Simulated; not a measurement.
`BC1CC1` + `CCN` → `BNCC` + `C1CC1` at 700 K and 1 bar (ligand exchange at a B–C bond).

Program: an electronic-structure code. Geometries: PBE0-D4/def2-TZVP. ΔE: electronic, gas phase. CCSD(T)/CBS is the MP2 limit (def2-TZVPP, def2-QZVPP) plus CCSD(T) − MP2 in def2-TZVPP, frozen cores. Each species was taken in one conformer, which may not be the lowest.

| species | CCSD(T)/CBS energy (Eh) | H − E (kJ/mol) | S (J/(mol·K)) |
| --- | --- | --- | --- |
| `BC1CC1` | -143.11681 | 306.9 | 387.8 |
| `CCN` | -135.01652 | 298.7 | 354.6 |
| `BNCC` | -160.44809 | 345.2 | 405.2 |
| `C1CC1` | -117.73368 | 261.5 | 309.5 |

H − E and S are ideal-gas, rigid-rotor, harmonic terms from PBE0-D4/def2-TZVP, for one conformer and one mirror image of each species. 1 Eh = 2625.50 kJ/mol, R = 8.31446 J/(mol·K).

**Question.** By hand: ΔE, ΔH, ΔS and ΔG.

**Answer.** ΔE = (-160.44809) + (-117.73368) − (-143.11681) − (-135.01652) = -0.04844 Eh = -127.2 kJ/mol. Δ(H − E) = 345.2 + 261.5 − 306.9 − 298.7 = 1.1, so ΔH = -126.1 kJ/mol. ΔS = 405.2 + 309.5 − 387.8 − 354.6 = -27.7 J/(mol·K). ΔG = -126.1 − 700 × (-27.7)/1000 = -106.7 kJ/mol.

**Question.** By hand: the equilibrium constant, and the temperature at which ΔG would vanish if ΔH and ΔS stayed fixed.

**Answer.** log₁₀ K = −ΔG/(RT ln 10) = 8.0. ΔG = 0 at ΔH/ΔS = 4552 K, far beyond where these terms or the molecules hold.

ΔH outweighs TΔS. A doubt of 5 kJ/mol in ΔE shifts log₁₀ K by 0.4 here. Other conformers and mirror images would add mixing entropy, several J/(mol·K) or more a flexible species. These are equilibria of isolated gas molecules and say nothing of rates. Largest T1 diagnostic: 0.012 (customary marks: 0.02 for closed shells, 0.045 for open ones).

Wall times of runs on species here (9 to 12 atoms): PBE0-D4/def2-TZVPP single point (4 runs), 1.2 to 3.3 s each; PBE0-D4/def2-TZVP relaxation (4 runs), 7.5 to 28 s each; MP2/def2-QZVPP single point (4 runs), 8.5 to 32 s each; CCSD(T)/def2-TZVPP single point (4 runs), 19 s to 2.4 min each; PBE0-D4/def2-TZVP vibrational analysis (4 runs), 47 s to 2.9 min each. They ran on 2 threads of Arm Neoverse V1 (where recorded). Some hosts were shared with other jobs. The program was a development build.
